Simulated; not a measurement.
Ionisation ladder of neptunium, from Np LXVII to Np LXXXVIII. Each ion is in the ground configuration listed by NIST, and IE = E(next ion) - E(this ion). Calculated with a radial shooting solver on a logarithmic mesh with Libxc functionals: scalar-relativistic Kohn-Sham, r2SCAN, spin-polarised, spherical densities, finite nucleus; open shells are filled with parallel spins first (spin-orbit coupling, left out, can overturn this in heavy ions); meta-GGA in the generalised Kohn-Sham scheme; Fermi nuclear charge, rms radius 5.7436 fm.

species      configuration  IE, Delta-SCF (eV)  -e(HOMO) (eV)     HOMO  IE, NIST (eV)    kind  error (eV)
Np LXVII          [Ar] 3d9              7870.0         7790.6  3d down           7770  theory      +100.0
Np LXVIII         [Ar] 3d8              8039.6         7960.0  3d down           7950  theory       +89.6
Np LXIX           [Ar] 3d7              8209.5         8129.7  3d down           8130  theory       +79.5
Np LXX            [Ar] 3d6              8379.4         8299.8  3d down           8310  theory       +69.4
Np LXXI           [Ar] 3d5              8616.4         8533.3    3d up           8480  theory      +136.4
Np LXXII          [Ar] 3d4              8793.5         8710.0    3d up           8890  theory       -96.5
Np LXXIII         [Ar] 3d3              8971.0         8887.3    3d up           9070  theory       -99.0
Np LXXIV          [Ar] 3d2              9148.8         9065.0    3d up           9270  theory      -121.2
Np LXXV           [Ar] 3d1              9326.7         9243.0    3d up           9450  theory      -123.3
Np LXXVI              [Ar]             10268.9        10197.7       3p           9970  theory      +298.9
Np LXXVII     [Ne] 3s2 3p5             10424.9        10354.3  3p down          10130  theory      +294.9
Np LXXVIII    [Ne] 3s2 3p4             10577.0        10508.7  3p down          10300  theory      +277.0
Np LXXIX      [Ne] 3s2 3p3             10795.5        10721.8    3p up          10470  theory      +325.5
Np LXXX       [Ne] 3s2 3p2             10954.4        10881.1    3p up          11730  theory      -775.6
Np LXXXI      [Ne] 3s2 3p1             11109.3        11038.5    3p up          11930  theory      -820.7
Np LXXXII         [Ne] 3s2             12352.6        12295.8       3s          12320  theory       +32.6
Np LXXXIII        [Ne] 3s1             12534.0        12476.3    3s up          12500  theory       +34.0
Np LXXXIV             [Ne]               26979          26780       2p          25870  theory     +1109.4
Np LXXXV      [He] 2s2 2p5               27403          27206  2p down          26300  theory     +1102.5
Np LXXXVI     [He] 2s2 2p4               27813          27624  2p down          26770  theory     +1043.4
Np LXXXVII    [He] 2s2 2p3               28421          28213    2p up          27210  theory     +1210.7
Np LXXXVIII   [He] 2s2 2p2               28854          28649    2p up          31910  theory     -3055.8

Reference values: NIST Atomic Spectra Database (exp. = measured, semi-emp. = semi-empirical, theory = theoretical value adopted there). The ionisation energy per charge of the ion left behind rises most, in proportion, at Np LXXXIV ([Ne]), from 151.01 to 321.18 eV. Open shells are spherical and high-spin; term and fine-structure splittings are not resolved. Spin-orbit splitting is averaged out at the scalar-relativistic level.

Time and hardware: 23 timed runs behind this needed 0.06 to 0.14 s of wall time each (median 0.11 s), on one thread (processor not recorded).
